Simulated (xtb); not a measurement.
Cl2Mg, charge +2, singlet, at a GFN2-xTB geometry of the parent state (such geometries of metal compounds can be far from the true shape) (a state made from the parent by changing its charge); GFN0-xTB (xtb).

Here is a job for xtb.
```
$ xtb mol.xyz --gfn 0 --chrg 2 --uhf 0 --json

# file mol.xyz
3

Mg     0.19399681     0.27820801     0.27282162
Cl     1.38743119     0.24793396    -1.48450411
Cl    -1.52437011    -0.44431609     1.29192414
```

What the program printed (banner, timings and long lists left out):

```
   ID    Z sym.   atoms
    1   12 Mg     1
    2   17 Cl     2, 3

           -------------------------------------------------
          |                Calculation Setup                |
           -------------------------------------------------

           -------------------------------------------------
          |                 G F N 0 - x T B                 |
           -------------------------------------------------

          ...................................................
          :                      SETUP                      :
          :.................................................:
          :  # basis functions                  30          :
          :  # atomic orbitals                  27          :
          :  # shells                            9          :
          :  # electrons                        14          :
          :  electronic temp.          300.0000000     K    :
          :  accuracy                    1.0000000          :
          :  -> integral cutoff          0.2500000E+02      :
          :  -> integral neglect         0.1000000E-07      :
          ...................................................

         :::::::::::::::::::::::::::::::::::::::::::::::::::::
         ::                     SUMMARY                     ::
         :::::::::::::::::::::::::::::::::::::::::::::::::::::
         :: total energy              -5.160880453693 Eh    ::
         :: gradient norm              0.051336505299 Eh/a0 ::
         :: HOMO-LUMO gap              0.033088969906 eV    ::
         ::.................................................::
         :: H0 energy                 -8.412863644689 Eh    ::
         :: repulsion energy           0.008679433901 Eh    ::
         :: electrostat energy         3.243721849211 Eh    ::
         :: -> Gsolv                   0.000000000000 Eh    ::
         ::    -> Gsasa                0.000000000000 Eh    ::
         ::    -> Gshift               0.000000000000 Eh    ::
         :: dispersion energy         -0.000418092115 Eh    ::
         :: short-range corr.          0.000000000000 Eh    ::
         :: add. restraining           0.000000000000 Eh    ::
         :: total charge               2.000000000000 e     ::
         :::::::::::::::::::::::::::::::::::::::::::::::::::::

           -------------------------------------------------
          |                Property Printout                |
[...]
         8        0.9774           -0.4543406             -12.3632 (LUMO)
         9                         -0.2221406              -6.0448
        10                         -0.0995453              -2.7088
        11                         -0.0878085              -2.3894
        12                         -0.0636492              -1.7320
        13                         -0.0636053              -1.7308
        14                         -0.0629425              -1.7128
        15                         -0.0620755              -1.6892
        16                         -0.0600294              -1.6335
        17                         -0.0600260              -1.6334
        18                         -0.0597637              -1.6263
       ...                                ...                  ...
        27                          0.9506410              25.8683
      -------------------------------------------------------------
                  HL-Gap            0.0012160 Eh            0.0331 eV
             Fermi-level            0.0000000 Eh            0.0000 eV

     #   Z          covCN         q      C6AA      α(0)
     1  12 Mg       1.465     0.628    98.207    25.064
     2  17 Cl       0.732     0.686    79.197    13.602
     3  17 Cl       0.732     0.686    79.197    13.602

 Mol. C6AA /au·bohr⁶  :        718.449703
 Mol. C8AA /au·bohr⁸  :      40557.175152
 Mol. α(0) /au        :         52.267196

Wiberg/Mayer (AO) data.
largest (>0.10) Wiberg bond orders for each atom

 ---------------------------------------------------------------------------
     #   Z sym  total        # sym  WBO       # sym  WBO       # sym  WBO
 ---------------------------------------------------------------------------
     1  12 Mg   0.419 --     2 Cl   0.210     3 Cl   0.210
     2  17 Cl   0.458 --     3 Cl   0.248     1 Mg   0.210
     3  17 Cl   0.458 --     2 Cl   0.248     1 Mg   0.210
 ---------------------------------------------------------------------------

 dipole moment from electron density (au)
     X       Y       Z
   0.6362   0.9124   0.8948  total (Debye):    3.629

           -------------------------------------------------
          | TOTAL ENERGY               -5.160880453693 Eh   |
          | GRADIENT NORM               0.051336505299 Eh/α |
          | HOMO-LUMO GAP               0.033088969906 eV   |
           -------------------------------------------------

normal termination of xtb
```
